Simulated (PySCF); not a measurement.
## How methods differ on the fine-structure interval of Ac⁷⁰⁺

Ac⁷⁰⁺ [Ar] 3d1 [3d3/2^1, M_J = 3/2] → Ac⁷⁰⁺ [Ar] 3d1 [3d5/2^1, M_J = 5/2], as a difference of total energies. Calculation: PySCF 2.14, in an uncontracted even-tempered set (15 s from 25 bohr⁻², ratio 2.8; 13 p from 33 bohr⁻², ratio 2.8; 8 d from 33 bohr⁻², ratio 2.8; 3 f from 100 bohr⁻², ratio 3); the two-component X2C-1e Hamiltonian. Correlated levels: [Ne] frozen; the 72 highest virtual spinors dropped. "Screened" scales the spin-orbit matrix elements by Boettger's factors to mimic the two-electron term; Breit and QED terms are absent.

```
                    method  fine-structure interval (cm⁻¹)
 GHF (screened spin-orbit)                         1483300
GMP2 (screened spin-orbit)                         1484500
     GHF (bare spin-orbit)                         1674000
```
